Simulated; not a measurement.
Charge is removed step by step from the 4f down level of Og, starting from [Xe] 4f(up 7, down 7) 5d10 5f14 6s2 6p6 6d10 7s2 7p6. Calculated with a radial shooting solver on a logarithmic mesh with Libxc functionals: non-relativistic Kohn-Sham, r2SCAN, spin-polarised, spherical densities, point nucleus; meta-GGA in the generalised Kohn-Sham scheme; relativity is left out, which matters for an element this heavy.

removed (e)  E - E(0) (eV)  eigenvalue (eV)  E minus straight line (eV)
0                    0.000          -1395.3                       0.000
0.1                 139.81          -1400.8                      -2.498
0.2                 280.17          -1406.3                      -4.447
0.3                 421.08          -1411.9                      -5.844
0.4                 562.54          -1417.4                      -6.688
0.5                 704.56          -1423.0                      -6.975
0.6                 847.14          -1428.6                      -6.704
0.7                 990.27          -1434.2                      -5.873
0.8                 1134.0          -1439.8                      -4.480
0.9                 1278.2          -1445.5                      -2.523
1                   1423.1          -1451.1                       0.000

Removing the whole electron costs 1423.1 eV by Delta-SCF, against 1395.3 eV from minus the eigenvalue at the starting occupation. Slater's transition state (half an electron removed) gives 1423.0 eV. Integrating minus the eigenvalue over the occupation (Janak's theorem) gives 1423.1 eV. The mean slope of the eigenvalue, de/dn, is 55.8 eV per electron.

Cost: 11 timed runs behind this took 0.22 to 0.24 s of wall time each (median 0.22 s), on one thread (processor not recorded).
